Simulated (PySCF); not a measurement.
C₃H₆OSi, SMILES C1=C[SiH2]CO1. Heavy atoms are numbered as in [CH:1]1=[CH:2][SiH2:3][CH2:4][O:5]1. Hydrogens are named by the atom that carries them.

Coordinates come from a PBE0-D3(BJ)/def2-SVP optimisation. This is a generated structure with no PubChem entry under its InChIKey; it may be hypothetical. One conformer was computed; it need not be the lowest.

Computed with PySCF with PBE/def2-TZVP.

ESP charges are fitted to the potential on shells at 1.4 to 2.0 van der Waals radii. Atomic charges (e), one atom of each kind:

```json
[
 {"atom": "C1 (CH)", "meta-Löwdin": "0.10", "Löwdin": "-0.30", "IAO": "0.08", "Mulliken": "0.03", "ESP fit": "0.14"},
 {"atom": "C2 (CH)", "meta-Löwdin": "-0.47", "Löwdin": "-0.33", "IAO": "-0.55", "Mulliken": "-0.28", "ESP fit": "-0.51"},
 {"atom": "Si3 (SiH2)", "meta-Löwdin": "0.54", "Löwdin": "0.28", "IAO": "0.70", "Mulliken": "0.18", "ESP fit": "0.46"},
 {"atom": "C4 (CH2)", "meta-Löwdin": "-0.25", "Löwdin": "-0.40", "IAO": "-0.35", "Mulliken": "-0.16", "ESP fit": "-0.14"},
 {"atom": "O5", "meta-Löwdin": "-0.28", "Löwdin": "0.26", "IAO": "-0.29", "Mulliken": "-0.18", "ESP fit": "-0.23"},
 {"atom": "H on C1", "meta-Löwdin": "0.13", "Löwdin": "0.14", "IAO": "0.16", "Mulliken": "0.12", "ESP fit": "0.11"},
 {"atom": "H on C2", "meta-Löwdin": "0.14", "Löwdin": "0.14", "IAO": "0.17", "Mulliken": "0.12", "ESP fit": "0.19"},
 {"atom": "H on Si3", "meta-Löwdin": "-0.09", "Löwdin": "-0.03", "IAO": "-0.12", "Mulliken": "-0.03", "ESP fit": "-0.12"},
 {"atom": "H on C4", "meta-Löwdin": "0.13", "Löwdin": "0.13", "IAO": "0.16", "Mulliken": "0.12", "ESP fit": "0.11"}
]
```

Computed Mayer and Wiberg (Löwdin basis) orders of the bonds:
| bond | Mayer | Wiberg |
|---|---|---|
| C1–C2 | 1.75 | 1.99 |
| C2–Si3 | 1.06 | 1.17 |
| Si3–C4 | 0.99 | 1.08 |
| C1–O5 | 1.17 | 1.69 |
| C4–O5 | 0.93 | 1.37 |
